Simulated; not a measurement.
Consider the redistribution: `NP(O)S` + `C[SiH](N)[SeH]` → `NP(S)[SeH]` + `C[SiH](N)O`.

Program: an electronic-structure code. Geometries: PBE0-D4/def2-TZVP. ΔE: electronic, gas phase. CCSD(T)/CBS adds triple-zeta CCSD(T) − MP2 to the extrapolated MP2 energy (def2 sets, frozen cores). For Se outer-core shells are correlated without core-valence functions, which leaves a few kJ/mol of doubt a bond. Scalar relativity is left out up to krypton. One conformer a species, not always the lowest.

```tsv
species	CCSD(T)/CBS(def2) energy (Eh)
`NP(O)S`	-871.04452
`C[SiH](N)[SeH]`	-2786.82655
`NP(S)[SeH]`	-3196.55968
`C[SiH](N)O`	-461.32134
```

Question: Work out ΔE.

Answer: ΔE = (-3196.55968) + (-461.32134) − (-871.04452) − (-2786.82655) = -0.00995 Eh = -0.27 eV.

Largest T1 diagnostic among the species: 0.013.

From PBE to PBE0 (25 % exact exchange), in def2-TZVPP and without D4, ΔE moves by +0.04 eV. In def2-TZVPP, CCSD(T) changes the Hartree–Fock value by −0.07 eV (the triples alone add −0.02 eV) and MP2 changes it by −0.08 eV.

Wall times of runs on species here (8 to 11 atoms): PBE0-D4/def2-TZVPP single point (4 runs), 1.7 to 3.7 s each; PBE0-D4/def2-TZVP vibrational analysis (3 runs), 62 s to 2.5 min each. They ran on 2 to 4 threads of Arm Neoverse V1 or Arm Neoverse V2 (where recorded). Some hosts were shared, and the program was a development build.
